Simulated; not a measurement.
```yaml
crystal:
  periodic: [false, false, false]
  atoms:
    - {symbol: Co, position_ang: [0.654084, 1.202212, 0.647836]}
    - {symbol: N, position_ang: [0.663863, 1.263546, 2.288216]}
    - {symbol: O, position_ang: [0.685576, 1.336612, 3.444767]}
    - {symbol: C, position_ang: [2.252725, 1.174433, -0.137708]}
    - {symbol: O, position_ang: [3.296995, 1.166799, -0.622315]}
    - {symbol: C, position_ang: [-0.191447, 2.541073, -0.168103]}
    - {symbol: O, position_ang: [-0.734736, 3.423513, -0.669631]}
    - {symbol: C, position_ang: [-0.162430, -0.283488, -0.051476]}
    - {symbol: N, position_ang: [-0.689721, -1.248612, -0.472255]}
    - {symbol: C, position_ang: [-1.316211, -2.408056, -0.964054]}
    - {symbol: H, position_ang: [-0.744614, -3.303863, -0.674960]}
    - {symbol: H, position_ang: [-1.378026, -2.370246, -2.062730]}
    - {symbol: H, position_ang: [-2.336037, -2.493933, -0.557588]}
basis:
  gaussian: {orbitals: 6-31G}
hamiltonian: {xc: {name: RPBE}, dispersion: d3bj}
```

```sh
$ dft run in.yaml --threads 4 --pin off --events-out ev --progress --plain --max-ram 4787MiB
```

It prints (some lines left out):

```
Functional definition: RPBE
1719 factors; their error is unknown
mean field evaluation 1: about -50929.1556 eV, gradient 5.7e1 eV
mean field evaluation 2: about -50857.0055 eV, gradient 2.4e2 eV
mean field evaluation 4: about -50933.0853 eV, gradient 4.7e1 eV
mean field evaluation 8: about -50933.6143 eV, gradient 5.0e1 eV
a density is far from that of the atoms, so the factors are made again for it
1488 factors; integrals over basis functions are off by at most 1.5e-4 eV
mean field evaluation 16: about -50936.2402 eV, gradient 3.5e-3 eV
mean field -50936.24017060 eV, -1871.8723004460 hartree, gradient 2.9e-5 eV, S^2 0.000000; 0 other end points of the search recorded, 0 dependent functions left out
reference -50936.24022927 eV, -1871.8723026020 hartree; 46, 46 occupied and 70, 70 virtual orbitals, 1488 factors
Total energy: -50938.05807179 eV, -1871.9391070823 hartree
```

It took 3.6 s on 4 threads of Arm Neoverse V1 on a shared host.

The 6-31G sets use Cartesian d functions.
